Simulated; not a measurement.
Reactions of C3H9BO, SMILES `BCCCO`.

Gas-phase electronic energies from the program, PBE0-D4/def2-TZVP geometries. CCSD(T)/CBS adds triple-zeta CCSD(T) − MP2 to the extrapolated MP2 energy (def2 sets, frozen cores). This one scheme is used for every species. Elements past krypton have def2 core potentials. For Sb outer-core shells are correlated without core-valence functions, which leaves a few kJ/mol of doubt a bond. Each species was taken in one conformer, which may not be the lowest.

(1) Order these by ΔE at CCSD(T)/CBS, lowest first. (Estimate.)
A. `BCCCO` + `[SbH3]` → `BC[CH2][SbH2]` + CH₃OH
B. `BCCCO` → `BCC(C)O`
C. `BCCCO` + `CO[SiH3]` → `BO[SiH3]` + `CCCCO`
D. `BCCCO` + `CC(C)N` → `BNC(C)C` + `CCCO`
E. `BCCCO` + `CCO` → `OCCCCCO` + BH₃
F. `BCCCO` + `O[SiH3]` → `OCCO[SiH3]` + `BC`
G. `BCCCO` → `BOC(C)C`
H. `BCCCO` + `C=CCN[SiH3]` → `BN([SiH3])CC=C` + `CCCO`

Largest T1 diagnostic: 0.014, for `[SbH3]`.

Answers

(1) C (-46.9 kcal/mol), G (-40.6 kcal/mol), D (-37.6 kcal/mol), H (-35.6 kcal/mol), B (-4.6 kcal/mol), A (-0.6 kcal/mol), F (+7.1 kcal/mol), E (+11.4 kcal/mol).

Wall-clock times of runs on species here: PBE0-D4/def2-TZVP vibrational analysis (17 runs), 3.5 s to 4.2 min each. They ran on 2 to 4 threads of various AMD EPYC, Arm Neoverse and Intel Xeon processors (where recorded). Some shared hosts; development build.
